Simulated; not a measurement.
Species: Rg I. Configuration: [Rn] 5f14 6d10 7s1 (a chosen configuration; the ground configuration is not known). Method: Dirac Kohn-Sham, LDA (Slater exchange, Perdew-Wang correlation), spin-unpolarised, spherical densities, finite nucleus; Fermi nuclear charge, rms radius 6.05 fm (estimated from 0.836 A^(1/3) + 0.57 fm); computed with a radial shooting solver on a logarithmic mesh with Libxc functionals.

Normalised radial functions P(r) = r R(r) (large component), r in bohr:

r	6p1/2	5f5/2	6d3/2
0.0007229	0.0333	0.0000	0.0000
0.00115	0.0470	0.0000	0.0001
0.001843	0.0671	0.0000	0.0003
0.002932	0.0960	0.0000	0.0008
0.0047	0.1384	0.0001	0.0022
0.007475	0.1929	0.0003	0.0062
0.01198	0.2467	0.0013	0.0175
0.01906	0.2476	0.0058	0.0456
0.03056	0.1025	0.0258	0.1059
0.0486	-0.2006	0.0971	0.1874
0.07791	-0.3318	0.2982	0.1898
0.1239	0.1545	0.6276	-0.0433
0.1986	0.4260	0.6957	-0.2843
0.3159	-0.4758	-0.1025	0.0693
0.5065	-0.2577	-1.1758	0.4063
0.8056	1.0866	-1.1300	-0.2501
1.291	0.8563	-0.4342	-0.8398
2.054	0.1778	-0.0718	-0.6437
3.293	0.0088	-0.0039	-0.2506
5.237	0.0001	0.0000	-0.0510
8.396	0.0000	0.0000	-0.0038

6p1/2: eigenvalue -88.619 eV, 4 radial nodes at r = 0.0364, 0.111, 0.255, 0.550 bohr, <r> = 1.02 bohr, 90 % of the charge inside 1.45 bohr. 5f5/2: eigenvalue -65.686 eV, 1 radial node at r = 0.303 bohr, <r> = 0.723 bohr, 90 % of the charge inside 1.09 bohr. 6d3/2: eigenvalue -8.433 eV, 3 radial nodes at r = 0.117, 0.299, 0.706 bohr, <r> = 1.76 bohr, 90 % of the charge inside 2.70 bohr.

The calculation behind this took 0.25 s (wall time) on one thread of Intel Xeon Platinum 8488C. The host was shared, so the time is rough.
